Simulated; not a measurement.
Saddle point of CH₅AlClN, closed shell (CH₅AlClN ([CH3][NH][AlH][Cl]) → CH₅N ([CH3][NH2]) + AlCl (still joined by a long Al–N bond); bonds formed: N2–H4; bonds broken: Al1–H4; bonds weakened to dative contacts: Al1–N2), PBE0-D4/def2-TZVP structure:

```csv
atom,x (Å),y (Å),z (Å)
Al1,-1.5309,0.7290,-1.0254
N2,-0.4431,-0.4267,-0.0252
C3,0.8395,-0.2892,0.6529
H4,-0.7453,-0.6996,-1.4974
Cl5,-0.7149,2.6948,-0.8519
H6,-0.9238,-1.2816,0.2437
H7,1.3396,0.6093,0.2911
H8,0.6948,-0.1819,1.7329
H9,1.4841,-1.1539,0.4792
```

Energies are electronic, without zero-point energy. Barriers and step energies count from the start structure reached by relaxing down the imaginary mode; all methods use the PBE0-D4 structures, on which another method's saddle can fall below an end. Program: an electronic-structure code. Basis: def2-TZVPP, with def2-QZVPP for the basis limit. Cores are frozen in the correlated methods. B3LYP uses VWN-RPA correlation. Extrapolation: Hartree–Fock as exp(−7.88 √X), correlation as X^−2.97.

```csv
method,barrier (kcal/mol),step energy (kcal/mol)
SPW92,51.02,17.39
PBE-D4,53.87,17.36
BLYP-D4,56.36,18.21
r2SCAN-D4,60.25,23.81
B97M-V,?,23.94
PBE0-D4,61.64,19.18
B3LYP-D4,62.58,19.91
r2SCAN0-D4,?,23.39
BHLYP-D4,71.64,21.77
CAM-B3LYP-D4,67.33,22.26
wB97X-V,69.21,23.25
wB97M-V,?,19.40
B2PLYP,64.20,22.13
PBE-QIDH,66.99,22.36
RPA on PBE,61.41,19.10
HF,85.55,24.43
MP2,65.16,23.71
CCSD,68.34,21.16
CCSD(T),63.92,20.74
```

(1) Fill in the withheld barriers. (Judge from chemistry; the value comes from the calculation.)

The T1 diagnostic stays at or below 0.015. The restricted Hartree–Fock reference is unstable towards an unrestricted one at one or more of these structures. A large double-excitation amplitude points to some diradical character; no triplet was computed.

## Answers

(1) The calculation gives: r2SCAN0-D4 65.59; wB97M-V 65.80; B97M-V 63.13 kcal/mol. Each is the energy of the saddle less that of the start structure, by the same method.

For comparison, the barrier by CCSD(T) at an estimated basis limit (MP2 extrapolated from triple and quadruple zeta, plus CCSD(T) − MP2 in triple zeta) is 63.93 kcal/mol.

Labels in which every atom is bracketed show which atoms are joined, not bond orders.

For scale, one of the runs: CCSD(T)/def2-TZVPP, 216 basis functions, launched by `dft run in.yaml --threads 4 --pin off --events-out ev --progress --plain --max-ram 9574MiB`. Time: 74 s of wall clock on 4 CPU threads of an Intel Xeon; the host was shared. Peak host memory: 3 GiB.
